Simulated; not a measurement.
Values are calculated unless marked as measured or tabulated.
The fluorine ion F3+, 6 electrons, occupied as [He] 2s2 2p2.

Level of theory: scalar-relativistic Kohn-Sham, r2SCAN, spin-polarised, spherical densities, finite nucleus; open shells are filled with parallel spins first; meta-GGA in the generalised Kohn-Sham scheme; Fermi nuclear charge, rms radius 2.8976 fm (a radial shooting solver on a logarithmic mesh with Libxc functionals).

Energy parts (eV):
| part | energy |
|---|---|
| total | -2599.630 |
| kinetic | 2600.305 |
| electron-nucleus | -5818.967 |
| Hartree | 851.357 |
| exchange-correlation | -232.324 |

Orbitals (lengths in bohr, moments of r in powers of bohr):
orbital  occ.  eigenvalue (eV)  <1/r>
1s up       1        -748.6705  8.633
1s down     1        -745.6738  8.663
2s up       1         -95.5739  1.682
2s down     1         -88.1300  1.622
2p up       2         -75.9472  1.580
2p down     0         -67.8947  1.524

The highest occupied level is 2p up at -75.947 eV. For comparison, the ionisation energy in NIST's Atomic Spectra Database is 87.18 eV (semi-empirical). In exact Kohn-Sham theory the highest level is minus the ionisation energy, but local and semilocal functionals leave it too shallow, through self-interaction and a potential that decays too fast; potentials with the right tail come closer. The spin density at the nucleus is 0.034 e/bohr^3 (1s -1.378, 2s 1.413).

Cost: the run behind this took 0.09 s of wall time on one thread (processor not recorded).
